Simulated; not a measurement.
Reaction (β-hydride elimination): `CO[Si]O` → `O[SiH]` + `C=O`

Program: an electronic-structure code. Geometries: PBE0-D4/def2-TZVP. ΔE: electronic, gas phase. CBS: MP2 limit from def2 TZ/QZ plus the TZ coupled-cluster correction, frozen cores. This one scheme is used for every species. DFT in def2-TZVPP. Each species was taken in one conformer, which may not be the lowest.

Is it downhill or uphill in electronic energy at CCSD(T)/CBS, and by how much? (Best estimate.)

Computed: Uphill: ΔE = +273.0 kJ/mol.

What do these levels give: ωB97X-V, PBE, PBE0, r2SCANh, r2SCAN0, HF/def2-SVP? (Estimate.)

The program gave: ωB97X-V 276.2, PBE 262.9, PBE0 276.0, r2SCANh 284.3, r2SCAN0 289.2, HF/def2-SVP 238.2 kJ/mol.

Largest T1 diagnostic among the species: 0.016.

At CCSD(T), def2-SVP lies −37.0 kJ/mol from the extrapolated value and def2-TZVPP −7.7 kJ/mol. In def2-TZVPP, CCSD(T) changes the Hartree–Fock value by +17.1 kJ/mol (the triples alone add +0.5 kJ/mol) and MP2 changes it by +30.9 kJ/mol. The D4 term adds +10.6 kJ/mol with B3LYP and +5.6 kJ/mol with PBE0; it sums over pairs of atoms, weighted by their polarisabilities, and B3LYP, whose exchange is more repulsive, gets the larger term.

B3LYP here is the variant with VWN-RPA as its local correlation; programs differ in this.

Wall times of runs on species here (4 to 8 atoms): CCSD(T)/def2-SVP single point (3 runs), 0.2 to 2.4 s each; PBE0-D4/def2-TZVP vibrational analysis (3 runs), 4 to 85 s each. They ran on 2 to 4 threads of Arm Neoverse V2 (where recorded). Some hosts were shared, so the times are rough. The program was a development build.
